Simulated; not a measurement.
Basis sets compared for trans-Pd(acnac)2 (C10H16N2O2Pd). Total charge 0; singlet. Geometry PBE-D4/def2-SVP. The program on 2 threads of AMD EPYC 7R13 on a shared host and a share (18 GiB) of an NVIDIA H100 80GB HBM3; times are rough, and most runs start from earlier orbitals.

```xyz
31

C     2.858    0.503   -0.437
C     4.220    0.770    0.167
C     2.719    0.432   -1.831
C     1.511    0.190   -2.548
C     1.558    0.149   -4.061
C    -2.858   -0.506    0.437
C    -4.220   -0.773   -0.167
C    -2.719   -0.436    1.831
C    -1.511   -0.193    2.548
C    -1.558   -0.143    4.061
N     0.350   -0.001   -1.952
N    -0.349   -0.001    1.952
O     1.925    0.362    0.449
O    -1.925   -0.365   -0.449
Pd    0.000   -0.001    0.000
H     5.008    0.884   -0.600
H     4.180    1.691    0.785
H     4.496   -0.060    0.849
H     3.629    0.578   -2.428
H     2.577    0.329   -4.448
H     0.882    0.916   -4.493
H     1.215   -0.839   -4.434
H    -0.459   -0.167   -2.563
H    -5.006   -0.893    0.601
H    -4.498    0.060   -0.844
H    -4.178   -1.691   -0.790
H    -3.628   -0.582    2.428
H    -2.568   -0.367    4.449
H    -1.262    0.863    4.426
H    -0.847   -0.875    4.498
H     0.459    0.165    2.563
```

In the def2 sets Pd takes a core potential; there is no spin–orbit coupling. Single mean-field runs in def2-TZVP are fitted with def2-universal-jkfit.

Binding counts from free atoms (C triplet, N quartet, O triplet, Pd singlet, H doublet) in the same basis, without a counterpoise term.

```json
{"level": "PBE-D4/def2-SVP", "functions": "307", "energy (Eh)": "-777.4195", "HOMO (eV)": "-4.22", "LUMO (eV)": "-1.71", "binding per atom (eV)": "4.67", "wall time": "5.5 s"}
{"level": "PBE0-D4/def2-SVP", "functions": "307", "energy (Eh)": "-777.4154", "HOMO (eV)": "-5.42", "LUMO (eV)": "-0.78", "binding per atom (eV)": "4.54", "wall time": "6.5 s"}
```

Question: Estimate the rows for PBE-D4/def2-TZVP (with forces), PBE0-D4/def2-TZVP.

Answer: 
```
                         level  functions  energy (Eh)  HOMO (eV)  LUMO (eV)  binding per atom (eV)  wall time
PBE-D4/def2-TZVP (with forces)        570    -778.1658      -4.35      -1.82                   4.61      4.9 s
             PBE0-D4/def2-TZVP        570    -778.1526      -5.51      -0.89                   4.48      3.5 s
```
